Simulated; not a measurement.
Task: The mean radii <r> (bohr) of the occupied orbitals of an atom or ion are listed with their occupations. All-electron calculation, non-relativistic Kohn-Sham, PBE, spin-unpolarised, spherical densities, point nucleus. Program: a radial shooting solver on a logarithmic mesh with Libxc functionals.

orbital  occ.      <r>
1s          2  0.01662
2s          2  0.06959
2p          6  0.05869
3s          2   0.1734
3p          6   0.1645
3d         10   0.1426
4s          2   0.3710
4p          6   0.3707
4d         10   0.3676
4f         14   0.3560
5s          2   0.7709
5p          6   0.8054
5d         10   0.9012
6s          2    1.718
6p          6    1.924
5f          2    1.361
6d          1    2.695

Name the element and its charge.

Result: Z = 91, protactinium, charge +2: Pa2+ in [Rn] 5f2 6d1. The 1s radius gives Z: for a bare nucleus <r> = 1.5/Z, 0.01648 bohr for Z = 91, and screening makes it slightly larger (0.01662 here). The occupations add up to 89, and the charge is Z minus that.

Timing: the calculation behind this took 0.14 s of wall time on one thread (processor not recorded).
